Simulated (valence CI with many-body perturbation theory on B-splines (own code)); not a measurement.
Forbidden lines of Mt⁵⁸⁺

Calculated by relativistic CI+MBPT: five valence electrons over a frozen Dirac-Fock core [Kr] 4d10, a basis of 7 s, 7 p, 7 d, 7 f, 4 g, 2 h functions for each j, with the one-electron correlation potential Σ1, the two-electron term Σ2, the three-electron term Σ3, Breit, model QED; selected CI, second order for the rest, scaled by the run's own slope (own B-spline code, finite nucleus).

The last digits are not significant, and no measured levels were compared; by estimate large intervals hold to a few tenths of a per cent, small ones and those within an open d or f shell to about a per cent. Among the levels kept, up to 450 cm⁻¹ of a level comes from second order outside the variational space, and about a tenth of that is noise between levels of different J, which matters for small intervals. Only levels of the ground parity were solved; by the run's estimate the other parity begins above the list, which can be wrong where configurations are misplaced. The start configuration was taken from a lighter ion of the sequence.

Lines 51 to 100 of 120 in falling wavelength, among levels below 722600 cm⁻¹, chosen from the decays that carry over 1 % of a level's rate. Wavelengths and rates use the calculated energies. Electric multipoles are in the length gauge, E1 and E2 with the static RPA response of the core. S is in atomic units (e²a₀⁴ for E2 and M2, e²a₀⁶ for E3), for M1 in squared Bohr magnetons. Weak lines are less certain than strong ones. Lines between different terms over intervals too small for the method are left out, as are lines whose strength nearly cancels.

Levels are named by their leading jj configuration (3d3/2^4 stands for four electrons in 3d with j = 3/2), which in mixed levels can hold well under half, so a name can repeat and another be missing. Letters in brackets count levels of one name in rising energy.

| λ vac (nm) | Upper | Lower | Type | A (s⁻¹) | S (a.u.) |
| --- | --- | --- | --- | --- | --- |
| 40.63 | (4f5/2^3 4f7/2^2) J=11/2 [a] | (4f5/2^4 4f7/2) J=11/2 [a] | M1 | 2.07e+05 | 6.18e+00 |
| 40.44 | (4f5/2^3 4f7/2^2) J=13/2 [a] | (4f5/2^4 4f7/2) J=13/2 | M1 | 3.17e+05 | 1.09e+01 |
| 40.43 | (4f5/2^3 4f7/2^2) J=11/2 [b] | (4f5/2^4 4f7/2) J=9/2 [b] | M1 | 1.44e+04 | 4.23e-01 |
| 39.68 | (4f5/2^3 4f7/2^2) J=7/2 [b] | (4f5/2^4 4f7/2) J=7/2 [b] | M1 | 6.83e+04 | 1.26e+00 |
| 39.42 | (4f5/2^3 4f7/2^2) J=13/2 [a] | (4f5/2^4 4f7/2) J=11/2 [a] | M1 | 1.75e+05 | 5.57e+00 |
| 39.30 | (4f5/2^3 4f7/2^2) J=5/2 [c] | (4f5/2^4 4f7/2) J=5/2 [b] | M1 | 4.35e+04 | 5.87e-01 |
| 39.16 | (4f5/2^3 4f7/2^2) J=9/2 [b] | (4f5/2^4 4f7/2) J=7/2 [b] | M1 | 9.97e+04 | 2.22e+00 |
| 38.84 | (4f5/2^4 4f7/2) J=7/2 [c] | (4f5/2^4 4f7/2) J=5/2 [a] | M1 | 2.63e+03 | 4.57e-02 |
| 38.70 | (4f5/2^4 4f7/2) J=7/2 [a] | (4f5/2^5) J=5/2 | M1 | 6.26e+05 | 1.08e+01 |
| 38.60 | (4f5/2^3 4f7/2^2) J=11/2 [a] | (4f5/2^4 4f7/2) J=9/2 [a] | M1 | 3.44e+05 | 8.81e+00 |
| 37.80 | (4f5/2^3 4f7/2^2) J=15/2 [a] | (4f5/2^4 4f7/2) J=15/2 | M1 | 4.90e+05 | 1.57e+01 |
| 37.70 | (4f5/2^3 4f7/2^2) J=9/2 [d] | (4f5/2^4 4f7/2) J=9/2 [b] | M1 | 1.72e+04 | 3.41e-01 |
| 37.62 | (4f5/2^3 4f7/2^2) J=11/2 [c] | (4f5/2^4 4f7/2) J=9/2 [b] | M1 | 1.29e+05 | 3.05e+00 |
| 37.31 | (4f5/2^3 4f7/2^2) J=9/2 [c] | (4f5/2^4 4f7/2) J=7/2 [b] | M1 | 1.92e+05 | 3.69e+00 |
| 36.89 | (4f5/2^4 4f7/2) J=7/2 [c] | (4f5/2^4 4f7/2) J=7/2 [a] | M1 | 1.59e+03 | 2.36e-02 |
| 36.76 | (4f5/2^4 4f7/2) J=5/2 [a] | (4f5/2^5) J=5/2 | M1 | 5.36e+05 | 5.93e+00 |
| 36.44 | (4f5/2^3 4f7/2^2) J=3/2 [a] | (4f5/2^4 4f7/2) J=1/2 | M1 | 4.55e+05 | 3.26e+00 |
| 36.06 | (4f5/2^3 4f7/2^2) J=1/2 | (4f5/2^4 4f7/2) J=1/2 | M1 | 1.25e+05 | 4.34e-01 |
| 35.84 | (4f5/2^3 4f7/2^2) J=13/2 [a] | (4f5/2^4 4f7/2) J=15/2 | M1 | 5.76e+03 | 1.38e-01 |
| 35.65 | (4f5/2^4 4f7/2) J=3/2 [a] | (4f5/2^5) J=5/2 | M1 | 3.27e+05 | 2.19e+00 |
| 35.57 | (4f5/2^3 4f7/2^2) J=5/2 [a] | (4f5/2^4 4f7/2) J=3/2 [a] | M1 | 3.45e+05 | 3.46e+00 |
| 35.51 | (4f5/2^3 4f7/2^2) J=17/2 [a] | (4f5/2^4 4f7/2) J=15/2 | M1 | 3.89e+05 | 1.16e+01 |
| 35.37 | (4f5/2^3 4f7/2^2) J=15/2 [b] | (4f5/2^4 4f7/2) J=13/2 | M1 | 2.58e+05 | 6.79e+00 |
| 34.52 | (4f5/2^3 4f7/2^2) J=5/2 [a] | (4f5/2^4 4f7/2) J=5/2 [a] | M1 | 4.62e+05 | 4.23e+00 |
| 34.44 | (4f5/2^3 4f7/2^2) J=9/2 [a] | (4f5/2^4 4f7/2) J=7/2 [a] | M1 | 1.04e+06 | 1.58e+01 |
| 34.39 | (4f5/2^3 4f7/2^2) J=9/2 [d] | (4f5/2^4 4f7/2) J=7/2 [b] | M1 | 5.83e+04 | 8.79e-01 |
| 34.26 | (4f5/2^3 4f7/2^2) J=7/2 [b] | (4f5/2^4 4f7/2) J=9/2 [a] | M1 | 3.24e+05 | 3.87e+00 |
| 34.09 | (4f5/2^3 4f7/2^2) J=11/2 [b] | (4f5/2^4 4f7/2) J=13/2 | M1 | 2.87e+04 | 5.07e-01 |
| 34.04 | (4f5/2^3 4f7/2^2) J=13/2 [b] | (4f5/2^4 4f7/2) J=13/2 | M1 | 6.39e+04 | 1.31e+00 |
| 33.92 | (4f5/2^3 4f7/2^2) J=3/2 [a] | (4f5/2^4 4f7/2) J=3/2 [a] | M1 | 2.66e+05 | 1.54e+00 |
| 33.91 | (4f5/2^3 4f7/2^2) J=9/2 [c] | (4f5/2^4 4f7/2) J=11/2 [a] | M1 | 8.06e+04 | 1.16e+00 |
| 33.88 | (4f5/2^3 4f7/2^2) J=9/2 [b] | (4f5/2^4 4f7/2) J=9/2 [a] | M1 | 1.80e+05 | 2.59e+00 |
| 33.59 | (4f5/2^3 4f7/2^2) J=1/2 | (4f5/2^4 4f7/2) J=3/2 [a] | M1 | 7.05e+05 | 1.98e+00 |
| 33.59 | (4f5/2^3 4f7/2^2) J=5/2 [c] | (4f5/2^4 4f7/2) J=7/2 [b] | M1 | 6.92e+04 | 5.83e-01 |
| 33.37 | (4f5/2^3 4f7/2^2) J=7/2 [a] | (4f5/2^4 4f7/2) J=5/2 [a] | M1 | 6.14e+05 | 6.77e+00 |
| 33.36 | (4f5/2^3 4f7/2^2) J=11/2 [b] | (4f5/2^4 4f7/2) J=11/2 [a] | M1 | 1.37e+05 | 2.26e+00 |
| 33.31 | (4f5/2^3 4f7/2^2) J=13/2 [b] | (4f5/2^4 4f7/2) J=11/2 [a] | M1 | 1.63e+04 | 3.12e-01 |
| 33.23 | (4f5/2^4 4f7/2) J=1/2 | (4f5/2^5) J=5/2 | E2 | 6.97e+01 | 5.04e-04 |
| 33.18 | (4f5/2^3 4f7/2^2) J=13/2 [c] | (4f5/2^4 4f7/2) J=13/2 | M1 | 3.13e+03 | 5.94e-02 |
| 32.97 | (4f5/2^3 4f7/2^2) J=5/2 [a] | (4f5/2^4 4f7/2) J=7/2 [a] | M1 | 3.92e+05 | 3.13e+00 |
| 32.96 | (4f5/2^3 4f7/2^2) J=3/2 [a] | (4f5/2^4 4f7/2) J=5/2 [a] | M1 | 6.81e+04 | 3.62e-01 |
| 32.49 | (4f5/2^3 4f7/2^2) J=13/2 [c] | (4f5/2^4 4f7/2) J=11/2 [a] | M1 | 1.49e+05 | 2.65e+00 |
| 32.49 | (4f5/2^3 4f7/2^2) J=9/2 [c] | (4f5/2^4 4f7/2) J=9/2 [a] | M1 | 1.32e+04 | 1.68e-01 |
| 31.98 | (4f5/2^3 4f7/2^2) J=11/2 [b] | (4f5/2^4 4f7/2) J=9/2 [a] | M1 | 2.30e+04 | 3.35e-01 |
| 31.92 | (4f5/2^3 4f7/2^2) J=7/2 [a] | (4f5/2^4 4f7/2) J=7/2 [a] | M1 | 2.28e+05 | 2.20e+00 |
| 31.62 | (4f5/2^3 4f7/2^2) J=19/2 | (4f5/2^4 4f7/2) J=15/2 | E2 | 1.76e+01 | 9.94e-04 |
| 31.48 | (4f5/2^3 4f7/2^2) J=9/2 [d] | (4f5/2^4 4f7/2) J=11/2 [a] | M1 | 2.04e+05 | 2.36e+00 |
| 31.48 | (4f5/2^4 4f7/2) J=9/2 [a] | (4f5/2^5) J=5/2 | E2 | 4.42e+01 | 1.22e-03 |
| 31.43 | (4f5/2^3 4f7/2^2) J=11/2 [c] | (4f5/2^4 4f7/2) J=11/2 [a] | M1 | 3.76e+04 | 5.19e-01 |
| 31.31 | (4f5/2^3 4f7/2^2) J=5/2 [b] | (4f5/2^4 4f7/2) J=3/2 [a] | M1 | 1.73e+05 | 1.18e+00 |

The calculation behind this took 6.8 min of wall time on one thread of Intel Xeon at 2.3 GHz. The host was shared, so the time is rough.
